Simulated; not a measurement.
Ionisation ladder of protactinium, from Pa to Pa11+. Each ion is in the ground configuration listed by NIST, and IE = E(next ion) - E(this ion). Calculated with a radial shooting solver on a logarithmic mesh with Libxc functionals: scalar-relativistic Kohn-Sham, PBE, spin-unpolarised, spherical densities, finite nucleus; Fermi nuclear charge, rms radius 5.6995 fm.

species,configuration,E (hartree),"IE, Delta-SCF (eV)",-e(HOMO) (eV),HOMO,<r> HOMO (bohr),"IE, NIST (eV)",kind,error (eV)
Pa,[Rn] 5f2 6d1 7s2,-27190.5879,5.389,2.362,5f,1.61,5.9,semi-emp.,-0.501
Pa+,[Rn] 5f2 7s2,-27190.3899,13.005,9.527,5f,1.55,11.9,semi-emp.,+1.105
Pa2+,[Rn] 5f2 6d1,-27189.9119,17.888,14.000,6d,2.80,18.6,semi-emp.,-0.712
Pa3+,[Rn] 5f2,-27189.2546,31.051,24.275,5f,1.49,30.9,semi-emp.,+0.151
Pa4+,[Rn] 5f1,-27188.1135,45.464,37.983,5f,1.39,44.3,theory,+1.164
Pa5+,[Rn],-27186.4427,76.334,70.004,6p,1.71,72,theory,+4.334
Pa6+,[Hg] 6p5,-27183.6375,89.330,82.822,6p,1.68,85,theory,+4.230
Pa7+,[Hg] 6p4,-27180.3547,102.67,96.006,6p,1.64,99,theory,+3.8
Pa8+,[Hg] 6p3,-27176.5815,116.33,109.52,6p,1.61,111,theory,+5.3
Pa9+,[Hg] 6p2,-27172.3064,130.27,123.33,6p,1.58,137,theory,-6.7
Pa10+,[Hg] 6p1,-27167.5190,144.49,137.42,6p,1.56,153,theory,-8.5
Pa11+,[Hg],-27162.2090,191.07,182.88,6s,1.35,187,theory,+4.1

Reference values: NIST Atomic Spectra Database (exp. = measured, semi-emp. = semi-empirical, theory = theoretical value adopted there). Errors are taken from the NIST values before rounding. The ionisation energy per charge of the ion left behind rises most, in proportion, at Pa5+ ([Rn]), from 9.093 to 12.722 eV. Against the entries that are not theoretical the mean signed error is -0.6 % and the largest +9.3 %. Spin polarisation and multiplet splitting are left out, so open shells lie too high by an amount that depends on their filling. Spin-orbit splitting is averaged out at the scalar-relativistic level.

Beside tabulated values, note that spin-unpolarised runs miss the spin-polarisation part of the exchange energy of open shells, and scalar-relativistic runs lack spin-orbit coupling.

Cost: 13 timed runs behind this took 0.12 to 2.6 s of wall time each (median 0.13 s), on one thread (processor not recorded).
